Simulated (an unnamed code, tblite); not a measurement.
Removing an electron: InMe2(NH2) (C2H8InN). The state is a singlet with charge 0. Geometry: r2SCAN-D4/def2-SVP. The unnamed code, gas phase; energy differences of separate SCF runs; the oxidised species was run as a doublet alone.

```tsv
atom	x (Å)	y (Å)	z (Å)
In1	0.052	0.019	-0.023
C2	-0.694	-1.818	-0.890
H3	0.097	-2.312	-1.473
H4	-1.541	-1.601	-1.560
H5	-1.046	-2.507	-0.108
C6	-0.766	1.350	1.475
H7	-0.222	2.306	1.472
H8	-0.666	0.894	2.473
H9	-1.834	1.544	1.294
N10	1.860	0.601	-0.752
H11	2.402	0.085	-1.438
H12	2.358	1.440	-0.470
```

In the def2 sets In takes a core potential; there is no spin–orbit coupling. The xTB rows come from tblite. HOMO above LUMO, or a gap near zero within one spin, warns that the state may not be the lowest or that an electron is smeared out.

| level | −HOMO (eV) | vertical IE (eV) | −LUMO (eV) | HOMO–LUMO gap (eV) | remarks |
| --- | --- | --- | --- | --- | --- |
| GFN1-xTB | 9.47 | 12.85 | 5.31 | 4.16 | – |
| r2SCAN-D4/def2-TZVP | 5.44 | 8.47 | 0.78 | 4.66 | gap within one spin near zero (+1 doublet) |
| PBE0-D4/def2-TZVP | 6.50 | 8.58 | 0.36 | 6.14 | – |

**Question.** Estimate the rows for GFN2-xTB, PBE-D4/def2-TZVP.

**Answer.** 
```
           level  −HOMO (eV)  vertical IE (eV)  −LUMO (eV)  HOMO–LUMO gap (eV)                                     remarks
        GFN2-xTB        9.28             12.82        6.18                3.10                                           –
PBE-D4/def2-TZVP        5.20              8.44        1.07                4.14  gap within one spin near zero (+1 doublet)
```

  Raw xTB energy differences between charge states are shifted by several eV; the methods need an empirical correction for them.

Wall times with 12 atoms in the input: PBE-D4/def2-TZVP single point in the unnamed code (2 runs), 1.7 to 3.1 s each on 4 threads; r2SCAN-D4/def2-TZVP single point in the unnamed code (2 runs), 3.2 to 9 s each on 4 threads; PBE0-D4/def2-TZVP single point in the unnamed code (2 runs), 2.3 to 11 s each on 4 threads. They ran on Arm Neoverse V2. Each time covers all that its run computed. The hosts were shared, and the unnamed code was a development build.
